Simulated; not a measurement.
Computed with an electronic-structure code on PBE0-D4/def2-TZVP structures; ΔE is electronic, products minus reactants. CCSD(T)/CBS adds triple-zeta CCSD(T) − MP2 to the extrapolated MP2 energy (def2 sets, frozen cores). This one scheme is used for every species. DFT in def2-TZVPP. B3LYP here is the variant with VWN-RPA as its local correlation; programs differ in this. Each species was taken in one conformer, which may not be the lowest.

Reaction (ligand exchange at the Al–N bond): `C=[N][Al]([OH])[SiH3]` + CH₃SH → `C[S][Al]([OH])[SiH3]` + `C=N`

`C=[N][Al]([OH])[SiH3]`:

```xyz
11

C    -0.796   -1.037   -2.241
N    -0.632   -0.334   -1.230
Al   -0.341    0.603    0.220
O    -1.259    1.991    0.550
Si    1.393   -0.084    1.780
H    -1.493   -1.891   -2.264
H    -0.257   -0.855   -3.185
H    -1.955    2.321   -0.015
H     0.830   -0.378    3.128
H     2.086   -1.313    1.303
H     2.425    0.978    1.953
```

CH₃SH:

```xyz
6

C     0.150    0.301   -0.358
S     0.363   -0.945    0.932
H    -0.502   -0.055   -1.154
H     1.141    0.479   -0.775
H    -0.228    1.238    0.049
H    -0.924   -1.019    1.305
```

`C[S][Al]([OH])[SiH3]`:

```xyz
12

C     1.706   -0.048    1.379
S     1.048   -1.635    0.773
Al   -0.586   -0.981   -0.511
O    -1.532   -2.146   -1.296
Si   -1.112    1.379   -0.862
H     2.780   -0.030    1.199
H     1.516    0.034    2.448
H     1.254    0.806    0.873
H    -1.411   -3.091   -1.215
H    -2.146    1.563   -1.916
H     0.101    2.147   -1.267
H    -1.617    2.002    0.395
```

`C=N`:

Cartesian coordinates in Å:
```
C 0.272 -0.131 -0.247
N -0.851 -0.199 0.321
H 1.015 0.656 -0.074
H 0.546 -0.904 -0.968
H -0.982 0.579 0.967
```

CCSD(T)/CBS gives -9.4 kcal/mol.

Task: Another level gave -7.4 kcal/mol. Which?
A. B3LYP/def2-TZVPP
B. PBE0-D4/def2-TZVPP
C. B3LYP-D4/def2-TZVPP
D. ωB97M-V/def2-TZVPP

Result: C. B3LYP-D4 -7.4, ωB97M-V -8.5, PBE0-D4 -9.7, B3LYP -6.0 kcal/mol.

Largest T1 diagnostic among the species: 0.014.

In def2-TZVPP, CCSD(T) changes the Hartree–Fock value by −3.0 kcal/mol (the triples alone add −0.7 kcal/mol) and MP2 changes it by −2.9 kcal/mol. The D4 term adds −1.4 kcal/mol with B3LYP and −0.8 kcal/mol with PBE0; it sums over pairs of atoms, weighted by their polarisabilities, and B3LYP, whose exchange is more repulsive, gets the larger term.

CCSD(T)/CBS has its own doubt, a few kJ/mol and more with outer-core shells, so smaller differences from it don't rank the levels.

Wall times of runs on species here (5 to 12 atoms): PBE0-D4/def2-TZVPP single point (4 runs), 0.35 to 3.9 s each; B3LYP-D4/def2-TZVPP single point (4 runs), 0.5 to 6 s each; B97M-V/def2-TZVPP single point (2 runs), 0.9 to 3.2 s each; PBE0-D4/def2-TZVP vibrational analysis (2 runs), 7.5 to 11 s each; PBE0-D4/def2-TZVP relaxation (4 runs), 2.7 s to 2.2 min each; CCSD(T)/def2-TZVPP single point (4 runs), 1.4 s to 3.1 min each. They ran on 2 to 4 threads of Arm Neoverse V2 or Intel Xeon 6975P-C (where recorded). Some hosts were shared, so the times are rough. The program was a development build.
